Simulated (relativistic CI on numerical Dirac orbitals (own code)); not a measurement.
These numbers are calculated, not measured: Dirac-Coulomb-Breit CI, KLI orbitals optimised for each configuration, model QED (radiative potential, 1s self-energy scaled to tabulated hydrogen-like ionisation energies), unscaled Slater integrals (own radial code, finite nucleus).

The strongest absorption lines from the ground level of an ion, among the configurations computed and to levels below about 842 eV (vacuum wavelength in Å, gf): 14.731 (0.35), 32.960 (5.8), 33.119 (11), 33.210 (7.7), 40.614 (0.53), 40.754 (0.64), 41.081 (0.2), 41.112 (0.11).

Which ion is it?
A. Th XLVI
B. Pb XXXVIII
C. Cf LIV
D. Th XLIV

A. Th XLVI has 45 electrons and the ground level 4s2 4p6 4d9 2D_5/2; the strongest line goes to 4s2 4p6 4d8 4f 2F°_7/2. The pattern of lines fixes the number of electrons, and along that sequence the line energies rise steadily with the charge (about as its square where n changes within one kind of shell, about linearly where n is kept but much faster in heavy ions where fine structure, which grows about as Z⁴, sets the gap, and irregularly where shells cross), which fixes Z. Configurations outside the model, such as inner-shell arrays, can give stronger lines. At this charge energies of transitions that change n are usually good to better than 1 %, and those within a shell (Δn = 0) to a few per cent.

LS names give the leading component of a level, which can be under half, so a name can repeat, a term be missing and a line seem to break the LS rules.

Cost: the calculation behind this took 0.75 s of wall time on one thread of Arm Neoverse V2. The host was shared with other jobs.
